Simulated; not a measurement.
Gas-phase electronic energies from the program, PBE0-D4/def2-TZVP geometries. CBS: MP2 limit from def2 TZ/QZ plus the TZ coupled-cluster correction, frozen cores. Functionals use def2-TZVPP. B3LYP here is the variant with VWN-RPA as its local correlation; programs differ in this. Scalar relativity is left out up to krypton. Each species was taken in one conformer, which may not be the lowest.

`C[SiH2]CCCl` + `[F][ZnH]` → `[F][Zn][CH2]Cl` + `C[SiH2]C`  (formal exchange of groups at a C–C bond)

```json
{"level": "r2SCAN-D4", "ΔE (kJ/mol)": "-14.7"}
{"level": "B3LYP-D4", "ΔE (kJ/mol)": "-12.8"}
{"level": "PBE", "ΔE (kJ/mol)": "-18.9"}
{"level": "r2SCAN", "ΔE (kJ/mol)": "-16.3"}
{"level": "B3LYP", "ΔE (kJ/mol)": "-19.6"}
{"level": "HF/def2-TZVPP", "ΔE (kJ/mol)": "-10.6"}
{"level": "SCS-MP2/def2-TZVPP", "ΔE (kJ/mol)": "-13.7"}
{"level": "HF/CBS(def2)", "ΔE (kJ/mol)": "-11.8"}
```

Problem. What does CCSD(T)/CBS give? (Best estimate.)

Solution. The program gave: -16.4 kJ/mol. The listed levels differ from it by 1.7, 3.6, -2.5, 0.1, -3.2, 5.8, 2.7, 4.6 kJ/mol.

Largest T1 diagnostic among the species: 0.018.

The D4 term adds +6.8 kJ/mol with B3LYP and +4.1 kJ/mol with PBE0; it sums over pairs of atoms, weighted by their polarisabilities, and B3LYP, whose exchange is more repulsive, gets the larger term.

Wall-clock times of runs on species here (3 to 14 atoms): PBE0-D4/def2-TZVPP single point (4 runs), 0.81 to 3.9 s each; CCSD(T)/def2-TZVPP single point (2 runs), 37 s to 11 min each. They ran on 2 to 4 threads of various AMD EPYC and Arm Neoverse processors (where recorded). Some hosts were shared, so the times are rough. The program was a development build.
